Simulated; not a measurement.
Results of a calculation; reference values are marked as such.
These are the eigenvalues of the occupied orbitals of an atom or ion with whole-number occupations (Ry). Code: a radial shooting solver on a logarithmic mesh with Libxc functionals. Model: Dirac Kohn-Sham, BLYP, spin-unpolarised, spherical densities, finite nucleus; Fermi nuclear charge, rms radius of each element as measured or else 0.836 A^(1/3) + 0.57 fm.

1s1/2: -7638.103
2s1/2: -1403.159
2p1/2: -1352.151
2p3/2: -1126.087
3s1/2: -348.6701
3p1/2: -325.2749
3p3/2: -273.8200
3d3/2: -235.7576
3d5/2: -225.0850
4s1/2: -86.18609
4p1/2: -75.75195
4p3/2: -62.65047
4d3/2: -45.74881
4d5/2: -43.31487
4f5/2: -21.18887
4f7/2: -20.58372
5s1/2: -18.62672
5p1/2: -14.73707
5p3/2: -11.85521
5d3/2: -6.18995
5d5/2: -5.77895
6s1/2: -3.34969
6p1/2: -2.28272
6p3/2: -1.82656
7s1/2: -0.69285
7p1/2: -0.46904

Which element is it, and in what charge state? The configuration may be excited. Open shells, if any, fill j = l - 1/2 first.

Answer. Z = 88, radium, charge +1: Ra+ in [Xe] 4f14 5d10 6s1 6p6 7s1 7p1. The list shows which subshells hold electrons but not how many an open one holds; the 1s level, -3819.1 hartree, gives Z - s = 87.4 by -(Z - s)^2/2, which with screening and relativity narrows Z to a few neighbours, and the depths of the outer levels then fix element, charge and occupations together.

Time and hardware: the run behind this took 0.22 s of wall time on one thread (processor not recorded).
